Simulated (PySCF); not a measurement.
C₃H₇FSi. Atoms are numbered in the order given.

```xyz
12

F     -2.1269    -0.1581     0.0000
C     -0.8508     0.3706     0.0000
C      0.0157    -0.0843    -1.1911
Si     1.4918    -0.0100     0.0000
C      0.0157    -0.0843     1.1911
H     -0.9531     1.4711     0.0000
H     -0.0672     0.5034    -2.1151
H     -0.2174    -1.1400    -1.4104
H      2.4691    -1.1339     0.0000
H      2.2259     1.2871     0.0000
H     -0.0672     0.5034     2.1151
H     -0.2174    -1.1400     1.4104
```

Coordinates come from a ωB97X-D3(BJ)/def2-SVP optimisation. This is a generated structure with no PubChem entry under its InChIKey; it may be hypothetical.

Level of theory: PySCF with r2SCAN/def2-TZVP.

ESP charges are fitted to the potential on shells at 1.4 to 2.0 van der Waals radii. Atomic charges (e):

```csv
atom,Löwdin,Mulliken,ESP fit,meta-Löwdin
F1,0.10,-0.24,-0.31,-0.32
C2,-0.37,0.19,0.50,…
C3,-0.33,-0.35,-0.54,-0.47
Si4,0.32,0.27,0.41,…
C5,-0.33,-0.35,-0.54,-0.47
H6,0.14,0.06,0.02,0.10
H7,0.13,0.12,0.14,…
H8,0.15,0.11,0.18,…
H9,-0.04,-0.04,-0.09,-0.09
H10,-0.04,-0.03,-0.09,-0.10
H11,0.13,0.12,0.14,…
H12,0.15,0.11,0.18,…
```

### Question
What belongs in the gaps? (The exact figures need the calculation; the answer reports its results.)

### Answer

- C2, meta-Löwdin: 0.22
- Si4, meta-Löwdin: 0.62
- H7, meta-Löwdin: 0.13
- H8, meta-Löwdin: 0.13
- H11, meta-Löwdin: 0.13
- H12, meta-Löwdin: 0.13

Computed Mayer and Wiberg (Löwdin basis) orders of the bonds:
| bond | Mayer | Wiberg |
|---|---|---|
| F1–C2 | 0.99 | 1.64 |
| C2–C3 | 0.95 | 1.20 |
| C3–Si4 | 0.97 | 1.09 |
| C2–C5 | 0.95 | 1.20 |
| Si4–C5 | 0.97 | 1.09 |
| C2–H6 | 0.99 | 0.83 |
| C3–H7 | 0.95 | 0.88 |
| C3–H8 | 0.93 | 0.84 |
| Si4–H9 | 0.94 | 0.94 |
| Si4–H10 | 0.95 | 0.93 |
| C5–H11 | 0.95 | 0.88 |
| C5–H12 | 0.93 | 0.84 |
